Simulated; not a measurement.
Consider the cleavage of the Si–Al bond: `C#C[SiH2][AlH2]` + PH₃ → `C#C[SiH2]P` + `[AlH3]`.

Program: an electronic-structure code. Geometries: PBE0-D4/def2-TZVP. ΔE: electronic, gas phase. CBS: MP2 limit from def2 TZ/QZ plus the TZ coupled-cluster correction, frozen cores. This one scheme is used for every species. DFT in def2-TZVPP. HSE06 is defined as in plane-wave codes. One conformer a species, not always the lowest.

Is it downhill or uphill in electronic energy at CCSD(T)/CBS, and by how much? (An estimate is asked.)

Computed: Downhill: ΔE = -15.9 kJ/mol.

What do these levels give: LDA (SPW92), PBE-D4, revPBE-D4, r2SCAN-D4, PBE0-D4, ωB97M-V, r2SCAN0, HSE06, LC-ωPBE, CCSD(T)/def2-SVP, HF/def2-QZVPP, CCSD/CBS(def2)? (Estimate.)

Computed: LDA (SPW92) -8.0, PBE-D4 -8.7, revPBE-D4 -12.3, r2SCAN-D4 -13.7, PBE0-D4 -10.9, ωB97M-V -18.9, r2SCAN0 -14.2, HSE06 -9.1, LC-ωPBE -13.1, CCSD(T)/def2-SVP -9.4, HF/def2-QZVPP -16.0, CCSD/CBS(def2) -15.4 kJ/mol.

Largest T1 diagnostic among the species: 0.014.

From BLYP to BHLYP (50 % exact exchange), in def2-TZVPP and without D4, ΔE moves by −4.8 kJ/mol. Leaving LDA and LC-ωPBE aside and taking each functional with its dispersion term where it has one, the values, not all of them listed here, spread over 17.4 kJ/mol, from B97M-V to PBE-D4. The D4 term adds −3.3 kJ/mol with B3LYP and −1.7 kJ/mol with PBE0; it sums over pairs of atoms, weighted by their polarisabilities, and B3LYP, whose exchange is more repulsive, gets the larger term.

B3LYP here is the variant with VWN-RPA as its local correlation; programs differ in this.

Wall-clock times of runs on species here (4 to 9 atoms): CCSD(T)/def2-SVP single point (4 runs), 0.15 to 4.3 s each; r2SCAN-D4/def2-TZVPP single point (4 runs), 0.85 to 11 s each; wB97M-V/def2-TZVPP single point (4 runs), 1.4 to 24 s each; PBE0-D4/def2-TZVP vibrational analysis (4 runs), 6 s to 4.1 min each. They ran on 2 threads of Arm Neoverse N1 or Arm Neoverse V1 (where recorded). Some hosts were shared with other jobs. The program was a development build.
